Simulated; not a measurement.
Reaction (ligand exchange at a Ti–N bond): `[NH2][Ti]([Cl])([Cl])[Cl]` + `C[SeH]` → `C[Se][Ti]([Cl])([Cl])[Cl]` + NH₃

Computed with an electronic-structure code on PBE0-D4/def2-TZVP structures; ΔE is electronic, products minus reactants. CCSD(T)/CBS is the MP2 limit (def2-TZVPP, def2-QZVPP) plus CCSD(T) − MP2 in def2-TZVPP, frozen cores. This one scheme is used for every species. DFT in def2-TZVPP. For Se, Ti outer-core shells are correlated without core-valence functions, which leaves a few kJ/mol of doubt a bond. Scalar relativity is left out up to krypton. Each species was taken in one conformer, which may not be the lowest.

`[NH2][Ti]([Cl])([Cl])[Cl]`:

Z-matrix (Å, degrees):
```
Ti
Cl 1 2.181
Cl 1 2.192 2 109.6
N 1 1.838 2 107.1 3 118.5
Cl 1 2.181 2 114.1 3 -123.1
H 4 1.012 1 124.2 2 153.9
H 4 1.012 1 124.2 2 -29.0
```

`C[SeH]`:

Z-matrix (Å, degrees):
```
C
Se 1 1.949
H 1 1.088 2 110.6
H 1 1.087 2 110.6 3 -123.3
H 1 1.089 2 106.0 3 118.4
H 2 1.468 1 95.4 3 61.7
```

`C[Se][Ti]([Cl])([Cl])[Cl]`:

```xyz
9

C     0.368    0.259   -1.604
Se   -0.510   -1.243   -0.693
Ti   -0.385   -0.328    1.489
Cl    1.721    0.017    1.937
Cl   -1.313   -1.827    2.748
Cl   -1.443    1.578    1.464
H    -0.211    1.168   -1.456
H     1.380    0.377   -1.225
H     0.392   -0.001   -2.661
```

NH₃:

```xyz
4

N     0.010   -0.268    0.087
H     0.897    0.035   -0.296
H    -0.687   -0.132   -0.635
H    -0.219    0.365    0.844
```

```
        level  ΔE (kJ/mol)
   r2SCAN0-D4        -31.3
HF/def2-TZVPP          1.1
 HF/CBS(def2)          1.4
MP2/CBS(def2)        -59.3
```

(1) What does CCSD(T)/CBS give? (Estimate.)

Largest T1 diagnostic among the species: 0.025, so the coupled-cluster value is less sure than usual.

## Answers

(1) The program gave: -38.5 kJ/mol. The listed levels differ from it by 7.2, 39.6, 39.9, -20.8 kJ/mol.

From PBE to PBE0 (25 % exact exchange), in def2-TZVPP and without D4, ΔE moves by +5.3 kJ/mol. In def2-TZVPP, CCSD(T) changes the Hartree–Fock value by −36.1 kJ/mol (the triples alone add −13.5 kJ/mol) and MP2 changes it by −57.0 kJ/mol.

CCSD(T)/CBS has its own doubt, a few kJ/mol and more with outer-core shells, so smaller differences from it don't rank the levels.

Wall times of runs on species here (4 to 9 atoms): PBE0-D4/def2-TZVPP single point (4 runs), 0.46 to 12 s each on 2 to 4 threads, plus one NVIDIA H100 GPU for one of the runs; CCSD(T)/def2-QZVPP single point, 10 s on 2 threads; MP2/def2-QZVPP single point (3 runs), 9.5 to 20 s each on 2 to 4 threads, plus one NVIDIA H100 GPU for one of the runs; PBE0-D4/def2-TZVP vibrational analysis (4 runs), 7.5 s to 3.2 min each on 2 to 4 threads, plus one NVIDIA H100 GPU for one of the runs. The processor was AMD EPYC 7R13 (where recorded). Some hosts and some GPUs were shared, so the times are rough. The program was a development build.
